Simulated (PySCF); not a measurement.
Electronic structure of [TiO(CN)4]3-

[TiO(CN)4]3-: Ti(III) (d1), charge -3. The structure is a PBE0-D3(BJ)/def2-SVP, IEF-PCM water geometry optimised for multiplicity 2; coordination square pyramidal, point group C4v, metal–donor distances 1.65–2.24 Å.

The d shell alone is too small an active space for [TiO(CN)4]3- (an active orbital has only 0.56 squared overlap with the free ion's shell): its levels, fitted parameters, g values and moments show what this model gives and aren't sound predictions.

```
10

Ti    0.0000    0.0000    0.0000
O     0.0000    0.0000    1.6530
C     2.1503    0.0000   -0.6186
N     3.2830    0.0000   -0.9226
C    -2.1503    0.0000   -0.6186
N    -3.2830    0.0000   -0.9226
C     0.0000    2.1503   -0.6186
N     0.0000    3.2830   -0.9226
C     0.0000   -2.1503   -0.6186
N     0.0000   -3.2830   -0.9226
```

Method (PySCF 2.14, density fitting): CASSCF(1,5) with orbitals averaged over all microstates of the shell, strongly contracted NEVPT2 on the averaged canonical orbitals; basis x2c-TZVPall on the metal, x2c-SVPall elsewhere; spin-free X2C; IEF-PCM water; spin-orbit coupling by state interaction with the mean-field operator over all roots.

Spin-free states:

```json
{"2S+1": "2", "deg.": "1", "symmetry": "2B2", "free-ion term": "2D 1.00", "CASSCF / cm⁻¹": "0", "NEVPT2 / cm⁻¹": "0", "f(ED)": "–"}
{"2S+1": "2", "deg.": "1", "symmetry": "2A1", "free-ion term": "2D 1.00", "CASSCF / cm⁻¹": "17954", "NEVPT2 / cm⁻¹": "16134", "f(ED)": "0"}
{"2S+1": "2", "deg.": "2", "symmetry": "2E", "free-ion term": "2D 1.00", "CASSCF / cm⁻¹": "14605", "NEVPT2 / cm⁻¹": "18121", "f(ED)": "2.3e-07"}
{"2S+1": "2", "deg.": "1", "symmetry": "2B1", "free-ion term": "2D 1.00", "CASSCF / cm⁻¹": "18663", "NEVPT2 / cm⁻¹": "22176", "f(ED)": "0"}
```

Energies are counted from the ground state at NEVPT2 level. Weights follow the labels. f(ED) is the electric-dipole oscillator strength from the ground state at the fixed geometry, without vibronic coupling; occupations, where given, run over the ligand-field orbitals from the lowest.

## Spin-orbit levels

| E / cm⁻¹ | deg. | make-up | g (S′ = 1/2) |
| --- | --- | --- | --- |
| 0.0 | 2 | 1.00 2B2 | 1.97 1.99 1.99 |
| 16128.5 | 2 | 1.00 2A1 | 1.83 1.83 2.00 |
| 18062.1 | 2 | 1.00 2E | 0.09 0.17 0.17 |
| 18186.5 | 2 | 1.00 2E | 0.06 0.06 3.91 |
| 22179.3 | 2 | 1.00 2B1 | 2.03 2.05 2.05 |

## Magnetism

The ground doublet has g = 1.968, 1.991, 1.991. μeff is 1.74 μB at 300 K and 1.72 μB at 10 K; the spin-only value is 1.73 μB.

| T / K | χT / cm³ K mol⁻¹ | μeff / μB |
| --- | --- | --- |
| 2 | 0.369 | 1.72 |
| 5 | 0.369 | 1.72 |
| 10 | 0.369 | 1.72 |
| 20 | 0.370 | 1.72 |
| 30 | 0.370 | 1.72 |
| 50 | 0.371 | 1.72 |
| 75 | 0.371 | 1.72 |
| 100 | 0.372 | 1.73 |
| 150 | 0.374 | 1.73 |
| 200 | 0.376 | 1.73 |
| 250 | 0.377 | 1.74 |
| 300 | 0.379 | 1.74 |

Powder magnetisation at 2 K: 0.16 μB at 0.5 T, 0.32 μB at 1 T, 0.58 μB at 2 T, 0.76 μB at 3 T, 0.92 μB at 5 T, 0.97 μB at 7 T.

NEVPT2 lifts 2E from 14605 to 18121 cm⁻¹; on the d shell alone such lifts tend to overshoot. NEVPT2 on the d shell alone tends to put d–d bands too high for such charged or covalently bound ions.

The job took 20 s on one thread of Arm Neoverse N1 (shared host), with 174 basis functions and a peak of 0.73 GiB, launched as `OMP_NUM_THREADS=1 python lf_run.py task.json out`.
